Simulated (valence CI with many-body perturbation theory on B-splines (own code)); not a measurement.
Values are calculated unless marked as measured or tabulated.
**From CI to CI+MBPT in Mc⁶⁶⁺**

Method: configuration interaction combined with many-body perturbation theory (CI+MBPT): three valence electrons over a frozen Dirac-Fock core [Kr] 4d10, a basis of 8 s, 8 p, 9 d, 9 f, 6 g, 3 h, 2 i functions for each j, with the one-electron correlation potential Σ1, the two-electron term Σ2, the three-electron term Σ3, Breit, model QED; selected CI, second order for the rest, scaled by the run's own slope (own B-spline code, finite nucleus).

No measured spectrum was set against this ion. As an estimate, large intervals hold to a few tenths of a per cent, small ones and those within an open d or f shell to about a per cent. Core correlation moves these levels by up to 13000 cm⁻¹, and in measured spectra 5 to 20 % of such shifts remained as error; rates that hang on mixing are uncertain with them. Only levels of the ground parity were solved; by the run's estimate the other parity begins above the list, which can be wrong where configurations are misplaced. The start configuration was taken from a lighter ion of the sequence.

Each rung adds one term. CI alone is the Dirac-Coulomb CI over the frozen core; QED comes last and gives the full result, which names the levels. Energies are above (4f5/2^3) J=9/2 on the same rung, in eV.

Levels are named by their leading jj configuration (3d3/2^4 stands for four electrons in 3d with j = 3/2), which in mixed levels can hold well under half, so a name can repeat and another be missing. Letters in brackets count levels of one name in rising energy.

```tsv
Level	CI alone	+ Σ1	+ Σ2	+ Σ3	+ Breit	Full
(4f5/2^3) J=3/2	10.55	10.56	9.90	9.99	10.71	10.71
(4f5/2^3) J=5/2	17.69	17.70	16.97	17.01	17.81	17.81
(4f5/2^2 4f7/2) J=11/2 [a]	49.83	50.09	50.46	50.48	49.04	49.22
(4f5/2^2 4f7/2) J=9/2 [a]	55.07	55.33	55.51	55.49	54.25	54.43
(4f5/2^2 4f7/2) J=13/2	60.09	60.36	60.49	60.51	58.40	58.58
(4f5/2^2 4f7/2) J=5/2 [a]	59.19	59.46	59.30	59.33	58.66	58.84
(4f5/2^2 4f7/2) J=7/2 [a]	59.87	60.14	60.12	60.10	59.06	59.24
(4f5/2^2 4f7/2) J=3/2 [a]	59.39	59.65	59.48	59.63	59.09	59.27
(4f5/2^2 4f7/2) J=15/2	65.42	65.69	65.57	65.60	63.05	63.23
(4f5/2^2 4f7/2) J=7/2 [b]	65.05	65.32	64.96	64.99	64.36	64.54
(4f5/2^2 4f7/2) J=5/2 [b]	67.59	67.86	67.25	67.34	66.92	67.10
(4f5/2^2 4f7/2) J=1/2	67.80	68.07	67.45	67.60	67.01	67.19
(4f5/2^2 4f7/2) J=3/2 [b]	67.81	68.08	67.50	67.62	67.09	67.27
(4f5/2^2 4f7/2) J=11/2 [b]	69.00	69.28	68.83	68.94	67.30	67.48
(4f5/2^2 4f7/2) J=9/2 [b]	73.80	74.08	73.35	73.39	72.05	72.23
(4f5/2^2 4f7/2) J=7/2 [c]	90.50	90.80	89.53	89.61	89.01	89.21
(4f5/2 4f7/2^2) J=13/2 [a]	103.66	104.18	104.81	104.83	101.89	102.25
(4f5/2 4f7/2^2) J=9/2 [a]	109.26	109.79	110.18	110.15	107.71	108.07
(4f5/2 4f7/2^2) J=15/2	111.74	112.27	112.65	112.69	109.11	109.47
(4f5/2 4f7/2^2) J=11/2 [a]	111.13	111.66	112.07	112.02	109.24	109.60
(4f5/2 4f7/2^2) J=7/2 [a]	111.09	111.62	111.88	111.85	109.72	110.08
(4f5/2 4f7/2^2) J=3/2 [a]	112.27	112.80	112.97	113.11	111.29	111.65
(4f5/2 4f7/2^2) J=9/2 [b]	116.14	116.67	116.56	116.62	114.49	114.85
(4f5/2 4f7/2^2) J=5/2 [a]	115.85	116.39	116.52	116.59	114.54	114.90
(4f5/2 4f7/2^2) J=1/2	118.42	118.95	118.82	119.03	117.22	117.58
(4f5/2 4f7/2^2) J=11/2 [b]	119.70	120.24	120.22	120.28	117.38	117.74
(4f5/2 4f7/2^2) J=13/2 [b]	120.32	120.85	120.90	121.04	117.72	118.08
(4f5/2 4f7/2^2) J=17/2	122.44	122.98	122.92	122.98	118.84	119.20
(4f5/2 4f7/2^2) J=3/2 [b]	121.94	122.47	122.04	122.15	120.34	120.70
(4f5/2 4f7/2^2) J=5/2 [b]	123.49	124.03	123.72	123.73	122.07	122.43
(4f5/2 4f7/2^2) J=7/2 [b]	125.69	126.22	125.55	125.61	123.86	124.22
```

Question: How does the ionisation energy move along the ladder, and which term matters most?

Answer: CI alone 4519.8, + Σ1 4523.9, + Σ2 4532.0, + Σ3 4532.0, + Breit 4529.3, + QED 4529.8 eV. The largest step is Σ2, 8.0 eV.

Time and hardware: the calculation behind this took 78 s (wall time) on one thread of Intel Xeon at 2.3 GHz. The host was shared with other jobs.
